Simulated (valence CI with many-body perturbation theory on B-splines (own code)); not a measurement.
# At LXXI: electric-dipole lines

Method: relativistic CI+MBPT: five valence electrons over a frozen Dirac-Fock core [Ne], radial functions for each j: 11 s, 11 p, 10 d, 8 f, 5 g, 2 h, with the one-electron correlation potential Σ1, the two-electron term Σ2, the three-electron term Σ3, Breit, model QED; selected CI, second order for the rest, scaled by the run's own slope (own B-spline code, finite nucleus).

The last digits are not significant, and no measured levels were compared; by estimate large intervals hold to a few tenths of a per cent, small ones and those within an open d or f shell to about a per cent. Among the levels kept, up to 3200 cm⁻¹ of a level comes from second order outside the variational space, and about a tenth of that is noise between levels of different J, which matters for small intervals.

Lines 201 to 250 of 573 in falling wavelength, among levels below 2224.2 eV, chosen from the strongest by gf and those to the six lowest levels. Wavelengths and rates use the calculated energies. Electric multipoles are in the length gauge, E1 and E2 with the static RPA response of the core. Weak lines are less certain than strong ones. Lines between different terms over intervals too small for the method are left out, as are lines whose strength nearly cancels. The highest levels of a list are the least certain.

Levels are named by their leading jj configuration (3d3/2^4 stands for four electrons in 3d with j = 3/2), which in mixed levels can hold well under half, so a name can repeat and another be missing. Letters in brackets count levels of one name in rising energy.

| λ vac (Å) | Upper | Lower | A (s⁻¹) | S (a.u.) |
| --- | --- | --- | --- | --- |
| 26.35 | (3s^2 3p3/2 3d3/2 3d5/2) J=3/2 [c] | (3s^2 3p3/2^2 3d3/2) J=3/2 [a] | 4.47e+11 | 1.62e-02 |
| 26.33 | (3s 3p1/2 3p3/2^2 3d5/2) J=5/2 [c] | (3s 3p1/2 3p3/2^3) J=3/2 [a] | 6.30e+11 | 3.41e-02 |
| 26.28 | (3s^2 3p1/2 3d5/2^2) J=7/2 | (3s^2 3p1/2 3p3/2 3d5/2) J=7/2 [a] | 3.47e+11 | 2.49e-02 |
| 26.28 | (3s^2 3p3/2 3d3/2 3d5/2) J=9/2 [b] | (3s^2 3p3/2^2 3d3/2) J=7/2 | 1.30e+12 | 1.16e-01 |
| 26.22 | (3s 3p1/2^2 3p3/2 3d5/2) J=7/2 [b] | (3s 3p1/2^2 3p3/2^2) J=5/2 | 3.04e+11 | 2.17e-02 |
| 26.15 | (3s^2 3p3/2 3d3/2 3d5/2) J=3/2 [b] | (3s^2 3p3/2^2 3d3/2) J=5/2 | 1.32e+11 | 4.64e-03 |
| 26.08 | (3s 3p1/2^2 3d3/2 3d5/2) J=5/2 [b] | (3s 3p1/2^2 3p3/2 3d3/2) J=5/2 [a] | 1.67e+11 | 8.80e-03 |
| 26.03 | (3s^2 3p3/2 3d3/2 3d5/2) J=5/2 [d] | (3s^2 3p3/2^2 3d3/2) J=3/2 [a] | 1.18e+11 | 6.17e-03 |
| 25.83 | (3s 3p1/2 3p3/2^2 3d5/2) J=3/2 [d] | (3s 3p1/2 3p3/2^3) J=5/2 | 1.76e+11 | 6.00e-03 |
| 25.58 | (3s^2 3p1/2 3p3/2 3d5/2) J=1/2 | (3s^2 3p1/2 3p3/2^2) J=3/2 | 9.90e+10 | 1.64e-03 |
| 17.11 | (3s 3p1/2^2 3p3/2 3d3/2) J=5/2 [a] | (3s^2 3p1/2^2 3d5/2) J=5/2 | 4.59e+08 | 6.81e-06 |
| 16.80 | (3s 3p1/2^2 3p3/2 3d3/2) J=7/2 | (3s^2 3p1/2^2 3d5/2) J=5/2 | 3.36e+10 | 6.29e-04 |
| 16.35 | (3s 3p1/2^2 3p3/2 3d3/2) J=3/2 [b] | (3s^2 3p1/2^2 3d5/2) J=5/2 | 6.28e+09 | 5.42e-05 |
| 16.14 | (3s 3p1/2^2 3p3/2 3d3/2) J=5/2 [b] | (3s^2 3p1/2^2 3d5/2) J=5/2 | 9.45e+09 | 1.18e-04 |
| 15.49 | (3s^2 3p1/2 3d3/2^2) J=5/2 | (3s^2 3p1/2^2 3d5/2) J=5/2 | 1.48e+09 | 1.64e-05 |
| 14.65 | (3s 3p1/2 3p3/2^2 3d5/2) J=7/2 [a] | (3s^2 3p1/2 3p3/2 3d5/2) J=5/2 [b] | 5.68e+11 | 7.05e-03 |
| 14.49 | (3s^2 3p1/2 3d3/2^2) J=3/2 | (3s^2 3p1/2^2 3d5/2) J=5/2 | 1.31e+10 | 7.87e-05 |
| 14.29 | (3s 3p1/2 3p3/2^2 3d5/2) J=7/2 [a] | (3s^2 3p1/2 3p3/2 3d5/2) J=5/2 [a] | 2.31e+11 | 2.66e-03 |
| 14.28 | (3s 3p1/2 3p3/2^2 3d5/2) J=9/2 [b] | (3s^2 3p1/2 3p3/2 3d5/2) J=7/2 [b] | 7.24e+11 | 1.04e-02 |
| 14.19 | (3s 3p1/2 3p3/2^2 3d3/2) J=5/2 [b] | (3s^2 3p1/2 3p3/2 3d3/2) J=3/2 [b] | 7.82e+11 | 6.61e-03 |
| 14.13 | (3s 3p1/2 3p3/2^3) J=3/2 [a] | (3s^2 3p1/2 3p3/2^2) J=1/2 | 8.76e+10 | 4.87e-04 |
| 14.06 | (3s 3p1/2 3p3/2^2 3d5/2) J=1/2 [b] | (3s^2 3p1/2 3p3/2 3d5/2) J=3/2 [b] | 1.12e+12 | 3.06e-03 |
| 14.05 | (3s 3p1/2 3p3/2^2 3d5/2) J=9/2 [a] | (3s^2 3p1/2 3p3/2 3d5/2) J=7/2 [a] | 1.54e+12 | 2.11e-02 |
| 14.04 | (3s 3p1/2 3p3/2^2 3d3/2) J=1/2 [a] | (3s^2 3p1/2 3p3/2 3d3/2) J=1/2 [a] | 1.83e+12 | 4.99e-03 |
| 14.01 | (3s 3p1/2 3p3/2^2 3d3/2) J=5/2 [a] | (3s^2 3p1/2 3p3/2 3d3/2) J=3/2 [a] | 8.07e+11 | 6.57e-03 |
| 13.98 | (3p1/2^2 3p3/2^2 3d3/2) J=7/2 | (3s^2 3p1/2 3d3/2^2) J=5/2 | 5.56e+11 | 5.99e-03 |
| 13.97 | (3s 3p1/2 3p3/2^2 3d5/2) J=7/2 [a] | (3s^2 3p1/2 3p3/2 3d5/2) J=7/2 [a] | 1.18e+12 | 1.26e-02 |
| 13.96 | (3s 3p1/2 3p3/2^2 3d3/2) J=3/2 [c] | (3s^2 3p1/2 3p3/2 3d3/2) J=1/2 [b] | 9.51e+11 | 5.10e-03 |
| 13.94 | (3s 3p1/2 3p3/2^2 3d3/2) J=7/2 [b] | (3s^2 3p1/2 3p3/2 3d3/2) J=5/2 [b] | 7.21e+11 | 7.70e-03 |
| 13.92 | (3s 3p1/2 3p3/2^2 3d3/2) J=5/2 [a] | (3s^2 3p1/2 3p3/2 3d3/2) J=5/2 [a] | 5.19e+11 | 4.15e-03 |
| 13.91 | (3s 3p1/2 3p3/2 3d3/2^2) J=3/2 [a] | (3s 3p1/2^2 3p3/2 3d3/2) J=3/2 [b] | 5.85e+11 | 3.11e-03 |
| 13.90 | (3s 3p1/2 3p3/2^2 3d3/2) J=5/2 [c] | (3s^2 3p1/2 3p3/2 3d3/2) J=3/2 [b] | 3.56e+11 | 2.84e-03 |
| 13.84 | (3s 3p1/2^2 3p3/2 3d3/2) J=5/2 [a] | (3s^2 3p1/2^2 3d3/2) J=3/2 | 1.65e+10 | 1.30e-04 |
| 13.84 | (3s 3p1/2 3p3/2^3) J=3/2 [a] | (3s^2 3p1/2 3p3/2^2) J=5/2 | 1.15e+11 | 6.03e-04 |
| 13.83 | (3s 3p1/2 3p3/2^2 3d5/2) J=11/2 | (3s^2 3p1/2 3p3/2 3d5/2) J=9/2 | 1.27e+12 | 1.98e-02 |
| 13.83 | (3s 3p1/2 3p3/2^2 3d3/2) J=3/2 [a] | (3s 3p1/2^2 3p3/2^2) J=3/2 | 9.85e+11 | 5.14e-03 |
| 13.81 | (3s 3p1/2 3p3/2^2 3d5/2) J=7/2 [b] | (3s^2 3p1/2 3p3/2 3d5/2) J=5/2 [b] | 4.81e+11 | 5.00e-03 |
| 13.81 | (3s 3p1/2^2 3p3/2 3d3/2) J=3/2 [a] | (3s^2 3p1/2^2 3d3/2) J=3/2 | 1.70e+11 | 8.84e-04 |
| 13.81 | (3s 3p1/2 3p3/2^2 3d5/2) J=9/2 [b] | (3s^2 3p1/2 3p3/2 3d5/2) J=9/2 | 8.93e+11 | 1.16e-02 |
| 13.80 | (3s 3p1/2 3p3/2^2 3d5/2) J=1/2 [a] | (3s^2 3p1/2 3p3/2 3d5/2) J=3/2 [a] | 1.73e+12 | 4.49e-03 |
| 13.78 | (3s 3p1/2^2 3p3/2 3d5/2) J=5/2 [a] | (3s^2 3p1/2^2 3d5/2) J=5/2 | 6.49e+11 | 5.03e-03 |
| 13.78 | (3s 3p1/2^2 3p3/2^2) J=5/2 | (3s^2 3p1/2^2 3p3/2) J=3/2 | 1.04e+12 | 8.07e-03 |
| 13.76 | (3s 3p1/2^2 3p3/2 3d3/2) J=1/2 [a] | (3s^2 3p1/2^2 3d3/2) J=3/2 | 1.81e+10 | 4.66e-05 |
| 13.70 | (3s 3p1/2 3p3/2^2 3d3/2) J=7/2 [a] | (3s^2 3p1/2 3p3/2 3d3/2) J=5/2 [a] | 2.06e+12 | 2.09e-02 |
| 13.67 | (3s 3p1/2 3p3/2^2 3d3/2) J=9/2 | (3s^2 3p1/2 3p3/2 3d3/2) J=7/2 | 2.26e+12 | 2.85e-02 |
| 13.67 | (3s 3p1/2 3p3/2^2 3d5/2) J=9/2 [c] | (3s^2 3p1/2 3p3/2 3d5/2) J=7/2 [b] | 1.63e+12 | 2.06e-02 |
| 13.66 | (3s 3p1/2^2 3p3/2 3d5/2) J=7/2 [a] | (3s^2 3p1/2^2 3d5/2) J=5/2 | 1.20e+11 | 1.21e-03 |
| 13.65 | (3s 3p1/2 3p3/2 3d3/2^2) J=5/2 [a] | (3s 3p1/2^2 3p3/2 3d3/2) J=3/2 [b] | 6.34e+11 | 4.78e-03 |
| 13.65 | (3s 3p1/2 3p3/2^2 3d5/2) J=3/2 [b] | (3s^2 3p1/2 3p3/2 3d5/2) J=5/2 [b] | 9.92e+11 | 4.98e-03 |
| 13.64 | (3p1/2^2 3p3/2^3) J=3/2 | (3s^2 3p1/2 3p3/2 3d3/2) J=3/2 [a] | 1.35e+12 | 6.79e-03 |

The calculation behind this took 2.6 min (wall time) on one thread of Arm Neoverse V1. The host was shared, so the time is rough.
